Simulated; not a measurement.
Consider the formal exchange of groups at the Si–F bond: `F[SiH2]N[SiH2]Cl` + `CC1=COC1` → `C[SiH2]N[SiH2]Cl` + `FC1=COC1`.

Program: an electronic-structure code. Geometries: PBE0-D4/def2-TZVP. ΔE: electronic, gas phase. CBS: MP2 limit from def2 TZ/QZ plus the TZ coupled-cluster correction, frozen cores. DFT in def2-TZVPP. B3LYP here is the variant with VWN-RPA as its local correlation; programs differ in this. One conformer a species, not always the lowest.

`F[SiH2]N[SiH2]Cl`:

Z-matrix (Å, degrees):
```
Si
N 1 1.713
F 1 1.598 2 112.4
H 1 1.479 2 109.3 3 117.5
H 1 1.478 2 107.9 3 -118.1
Si 2 1.716 1 128.2 3 91.8
H 2 1.012 1 115.8 3 -78.8
Cl 6 2.058 2 112.8 1 -95.8
H 6 1.477 2 107.7 1 22.8
H 6 1.479 2 109.9 1 146.2
```

`CC1=COC1`:

```xyz
11

C    -1.095    0.905    0.569
C    -0.138   -0.056   -0.011
C    -0.155   -1.256   -0.595
O     1.199   -1.408   -0.826
C     1.355   -0.097   -0.205
H    -0.886    1.098    1.626
H    -1.063    1.871    0.054
H    -2.115    0.523    0.497
H    -0.862   -2.023   -0.886
H     1.973   -0.171    0.693
H     1.786    0.613   -0.915
```

`C[SiH2]N[SiH2]Cl`:

Z-matrix (Å, degrees):
```
C
Si 1 1.863
H 1 1.093 2 111.1
H 1 1.094 2 110.7 3 -119.8
H 1 1.093 2 110.6 3 120.0
N 2 1.739 1 113.1 3 -61.0
H 2 1.489 1 109.5 3 60.3
H 2 1.486 1 110.3 3 -179.0
Si 6 1.705 2 127.1 1 -95.3
H 6 1.011 2 116.0 1 69.3
Cl 9 2.070 6 113.1 2 78.8
H 9 1.480 6 109.7 2 -163.1
H 9 1.477 6 109.3 2 -38.8
```

`FC1=COC1`:

```xyz
8

F    -1.915    0.130   -0.816
C    -0.684   -0.051   -0.383
C     0.335   -0.860   -0.647
O     1.202   -0.309    0.298
C     0.143    0.627    0.661
H     0.622   -1.683   -1.283
H     0.451    1.655    0.466
H    -0.154    0.490    1.702
```

```csv
level,ΔE (kJ/mol)
PBE-D4,196.8
B3LYP-D4,210.7
ωB97X-V,209.5
B2PLYP,219.1
B3LYP,212.9
CCSD(T)/def2-TZVPP,217.0
HF/CBS(def2),230.2
MP2/CBS(def2),232.4
```

What does CCSD(T)/CBS give? (An estimate is asked.)

Computed: +221.1 kJ/mol. The listed levels differ from it by -24.3, -10.4, -11.6, -2.0, -8.2, -4.1, 9.1, 11.3 kJ/mol.

Largest T1 diagnostic among the species: 0.013.

From PBE to PBE0 (25 % exact exchange), in def2-TZVPP and without D4, ΔE moves by +7.5 kJ/mol.

CCSD(T)/CBS has its own doubt, a few kJ/mol and more with outer-core shells, so smaller differences from it don't rank the levels.

Wall-clock times of runs on species here (8 to 13 atoms): PBE-D4/def2-TZVPP single point (4 runs), 2.2 to 3.6 s each; PBE0-D4/def2-TZVPP single point (4 runs), 2.2 to 5 s each; B3LYP-D4/def2-TZVPP single point (4 runs), 2.9 to 8 s each; PBE0-D4/def2-TZVP relaxation (4 runs), 16 to 68 s each; PBE0-D4/def2-TZVP vibrational analysis (3 runs), 88 s to 4.1 min each; CCSD(T)/def2-TZVPP single point (4 runs), 77 s to 5.3 min each. They ran on 2 to 4 threads of various Arm Neoverse processors (where recorded). Some hosts were shared with other jobs. The program was a development build.
